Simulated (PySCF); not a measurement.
Calculation: PBE-D3(BJ)/def2-TZVP // B3LYP-D3(BJ)/def2-TZVP (PySCF 2.14.0). Gas-phase values, no solvent. One relaxed conformer stands for a flexible species; it need not be the lowest. 

Reference species (SMILES): `O=[SiH][Si@@H](O)[SiH3]` (O–Si–Si–Si torsion 119°, Si–Si–O–H torsion -2°) (neutral, multiplicity 1).

```
Quantity          Value
-------------  --------
HOMO           -6.38 eV
HOMO–LUMO gap   3.07 eV
```

Changed species: `O[SiH]([SiH]=[SiH2])O`.

Task: Predict the effect on the HOMO and HOMO–LUMO gap.

Result: the HOMO rises by 1.13 eV, to -5.25 eV; the HOMO–LUMO gap decreases by 0.65 eV, to 2.42 eV.
